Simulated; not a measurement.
The input (input.yaml):

```yaml
crystal:
  periodic: [false, false, false]
  atoms:
    - { symbol: B, position_ang: [-0.129763, -0.19932, 0.153581] }
    - { symbol: O, position_ang: [-0.38782, -0.921512, 1.305434] }
    - { symbol: H, position_ang: [-1.314487, -1.172736, 1.419304] }
    - { symbol: Cl, position_ang: [1.659401, 0.047379, -0.190851] }
    - { symbol: "N", position_ang: [-1.04315, 0.181077, -0.82687] }
    - { symbol: H, position_ang: [-2.042326, 0.159551, -0.671135] }
    - { symbol: H, position_ang: [-0.777521, 0.736231, -1.631242] }
    - { symbol: O, position_ang: [0.055219, 1.782098, 1.848912] }
    - { symbol: Al, position_ang: [1.72801, 2.13096, 1.514563] }
    - { symbol: H, position_ang: [2.838877, 1.617658, 2.524685] }
    - { symbol: H, position_ang: [1.950948, 3.314949, 0.491221] }
    - { symbol: H, position_ang: [-0.172387, 0.995965, 2.390898] }
basis:
  gaussian: { orbitals: def2-SVP }
hamiltonian:
  xc: b3lyp
relax:
  f_tol: 0.03
  max_steps: 50
output:
  orbitals: {}
```

Command:

```bash
$ dft run input.yaml --threads 4 --pin off --max-ram 5120MiB --backend cpu --events-out ev --progress --plain --runs-dir out
```

Hardware: 4 threads of Arm Neoverse V1, on a shared host.

Question: Roughly how long does this run take, and how much memory?

Answer: 58 s, with a peak of 0.31 GiB, for 22 ionic steps.
